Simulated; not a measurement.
`C1C[SiH2][SiH2]C1` → `C[SiH]1C[SiH2]C1`  (isomerisation)

Isolated molecules relaxed with PBE0-D4/def2-TZVP; ΔE leaves out vibrations. CCSD(T)/CBS adds triple-zeta CCSD(T) − MP2 to the extrapolated MP2 energy (def2 sets, frozen cores). Functionals use def2-TZVPP. B3LYP here is the variant with VWN-RPA as its local correlation; programs differ in this.

`C1C[SiH2][SiH2]C1`:

```xyz
15

C     0.376   -0.656   -1.085
C     1.285    0.422   -0.481
Si    0.826    0.656    1.346
Si   -1.376   -0.057    1.014
C    -1.109   -0.351   -0.843
H     0.622   -1.628   -0.639
H     0.571   -0.759   -2.158
H     1.121    1.374   -0.999
H     2.341    0.171   -0.611
H     1.621   -0.247    2.226
H     1.020    2.054    1.817
H    -2.455    0.929    1.294
H    -1.708   -1.324    1.723
H    -1.388    0.565   -1.376
H    -1.748   -1.149   -1.229
```

`C[SiH]1C[SiH2]C1`:

Cartesian coordinates in Å:
```
C 2.117 0.451 0.667
Si 0.281 0.629 0.369
C -0.821 -0.787 0.976
Si -1.712 -0.667 -0.688
C -0.320 0.389 -1.412
H 2.342 0.488 1.736
H 2.482 -0.501 0.274
H 2.669 1.256 0.175
H -0.198 1.934 0.911
H -1.401 -0.646 1.886
H -0.261 -1.723 1.060
H -1.982 -1.959 -1.381
H -2.990 0.089 -0.584
H 0.380 -0.220 -1.992
H -0.586 1.267 -1.997
```

```tsv
level	ΔE (kJ/mol)
B3LYP-D4	-52.9
PBE	-49.5
r2SCAN	-60.0
HF/CBS(def2)	-57.0
```

Question: What does CCSD(T)/CBS give? (An estimate is asked.)

Answer: Computed: -55.9 kJ/mol. The listed levels differ from it by 3.0, 6.4, -4.1, -1.1 kJ/mol.

Largest T1 diagnostic among the species: 0.011.

The D4 term adds +3.0 kJ/mol with B3LYP and +1.5 kJ/mol with PBE0; it sums over pairs of atoms, weighted by their polarisabilities, and B3LYP, whose exchange is more repulsive, gets the larger term.

CCSD(T)/CBS has its own doubt, a few kJ/mol and more with outer-core shells, so smaller differences from it don't rank the levels.

Wall times of runs on species here (15 atoms): PBE0-D4/def2-TZVPP single point (2 runs), 3.7 to 6 s each; B3LYP-D4/def2-TZVPP single point (2 runs), 6.5 to 9.5 s each; PBE0-D4/def2-TZVP relaxation (2 runs), 37 s each; CCSD(T)/def2-TZVPP single point (2 runs), 9.5 to 20 min each. They ran on 4 threads of AMD EPYC 7B13 or Arm Neoverse V1. The hosts were shared, and the program was a development build.
